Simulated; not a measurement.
C₂H₉NOSn (`C[N](C)[SnH2][OH]`) at its PBE0-D4/def2-TZVP geometry, where that method's forces vanish. Charge 0, multiplicity 1. Sn: def2 effective core potential.

```xyz
14

C    -0.7875   -1.3425    0.7364
N    -0.1488   -0.3326   -0.0682
C     0.9051   -0.8564   -0.9020
Sn    0.0015    1.5615    0.6040
O    -0.0099    2.6515   -1.0319
H    -0.0946   -1.8645    1.4172
H    -1.2440   -2.1086    0.0944
H    -1.5874   -0.9088    1.3430
H     1.7201   -1.3303   -0.3299
H     0.5055   -1.6183   -1.5854
H     1.3396   -0.0656   -1.5188
H    -1.3828    1.8307    1.5671
H     1.4959    1.9953    1.3053
H    -0.7127    2.3887   -1.6312
```

Q: What forces (eV/Å) does r2SCAN-D4/def2-TZVPP give on these atoms? (Estimate.)

A: the program gave:
```
C1  -0.110 -0.144  0.132
N2  -0.115  0.104 -0.079
C3   0.162 -0.063 -0.127
Sn4 -0.006  0.046  0.171
O5   0.078  0.099 -0.083
H6   0.010 -0.013  0.006
H7   0.006 -0.002 -0.005
H8   0.016 -0.002 -0.011
H9   0.010 -0.013  0.007
H10 -0.003 -0.003  0.006
H11 -0.008  0.002  0.013
H12 -0.012 -0.005  0.001
H13  0.022  0.024 -0.015
H14 -0.051 -0.030 -0.017
```

Wall times of runs on this molecule (14 atoms): PBE0-D4/def2-TZVPP single point, 1.8 s; r2SCAN-D4/def2-TZVPP single point, 2.4 s; PBE0-D4/def2-TZVP relaxation, 16 s. They ran on one NVIDIA H100 GPU, with 2 threads of AMD EPYC 7R13. The hosts and some GPUs were shared, so the times are rough. The program was a development build.
